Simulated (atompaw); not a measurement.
## Plane-wave convergence, PAW (atompaw) potential for Co (Z = 27)

- Element: Co (Z = 27)
- Generator: atompaw 4.2.0.5
- Type: PAW
- Functional: PBE
- Relativity: scalar-relativistic
- Frozen core: [Ne]
- Valence charge: 17
- Reference configuration: 3s2 3p6 3d7 4s0 4p0 (charge +2)
- Partial waves: 3s (bound): rc 1.05 bohr; 4s (bound, empty): rc 1.05 bohr; 3p (bound): rc 0.90 bohr; 4p (bound, empty): rc 1.45 bohr; 3d (bound): rc 1.45 bohr; 3d channel at 0.5 Ry: rc 1.45 bohr
- Local potential: vpsmatchnc scheme with l = 3 at 0 Ry, radius 1.05 bohr
- Core correction: smooth core density matched at 1.00 bohr
- Augmentation charge: sinc compensation charge, radius 1.20 bohr; PAW radius 1.45 bohr; waves and projectors: modrrkj vanderbiltortho

The pseudo-atom Hamiltonian at the reference potential is diagonalised in spherical Bessel functions j_l(qr) that vanish at 20 bohr, with q² up to the cutoff. All-electron valence levels (Ry): 3s -8.9286, 4s -1.5386, 3p -6.2277, 4p -1.0783, 3d -1.9892.

Task: How do the lowest levels (Ry) of each channel move with the cutoff, and are there ghosts?

Result:

```csv
cutoff (Ry),s #1,s #2,p #1,p #2,d #1,f #1,Σ f·Δε (mRy)
8,-7.5949,-1.3305,-1.1906,-0.4593,-0.7386,-0.2721,41644.4
12,-8.3568,-1.4415,-1.1919,-0.4595,-0.9033,-0.2723,38959.9
18,-8.7805,-1.5107,-1.2105,-0.4667,-1.3966,-0.2723,34547.7
30,-8.9180,-1.5361,-4.9374,-1.0736,-1.9183,-0.2724,8259.7
40,-8.9282,-1.5385,-5.9384,-1.0781,-1.9856,-0.2724,1761.4
50,-8.9284,-1.5386,-6.1691,-1.0782,-1.9877,-0.2724,362.5
60,-8.9285,-1.5386,-6.2138,-1.0782,-1.9881,-0.2724,91.5
80,-8.9286,-1.5386,-6.2268,-1.0783,-1.9890,-0.2724,6.5
110,-8.9286,-1.5386,-6.2272,-1.0783,-1.9891,-0.2724,3.8
140,-8.9287,-1.5386,-6.2276,-1.0783,-1.9891,-0.2724,0.8
180,-8.9287,-1.5386,-6.2276,-1.0783,-1.9892,-0.2724,0.3
400,-8.9287,-1.5386,-6.2277,-1.0783,-1.9892,-0.2724,0.0
```

Result: no extra level below or beside the all-electron valence levels (s, p, d, f tested); 10 mRy is reached at 80 Ry and 1 mRy at 140 Ry.

Timing: the atompaw run behind this needed 3.7 s on one thread (processor not recorded).
